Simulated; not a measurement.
Molecule: CH₇OSi₂ (charge 0, doublet). It need not be the lowest isomer of its formula. 
Coordinates optimised at B3LYP-D3(BJ)/def2-TZVP:
```
O
Si 1 1.6391
Si 1 1.6476 2 147.63
H 2 1.4786 1 108.23 3 -174.93
H 2 1.4813 4 109.53 1 120.17
H 2 1.4819 4 109.56 5 119.58
H 3 1.4960 1 108.50 2 51.42
C 3 1.8742 7 110.65 1 -118.68
H 8 1.0907 3 111.26 7 -178.69
H 8 1.0917 9 108.41 3 -121.56
H 8 1.0940 9 108.32 10 -117.52
```
Charge 0, spin multiplicity 2.

Computed values are from the program. Correlated levels leave the core frozen unless marked. UHF or UKS for open shells. No spin-orbit coupling. No relativistic terms. CBS(X,Y): correlation extrapolated as X^-3; Hartree-Fock from the larger set.

What is the total energy at CCSD(T)/CBS(cc-pV(T+d)Z,cc-pV(Q+d)Z)?

-695.6181 Eh.

What is the T1 diagnostic at CCSD/cc-pV(Q+d)Z?

0.013.

What is the atomisation energy De at CCSD(T)/CBS(cc-pV(T+d)Z,cc-pV(Q+d)Z)?

907.4 kcal/mol.

What is the dipole moment at CCSD(T)/aug-cc-pV(D+d)Z?

0.57 D.
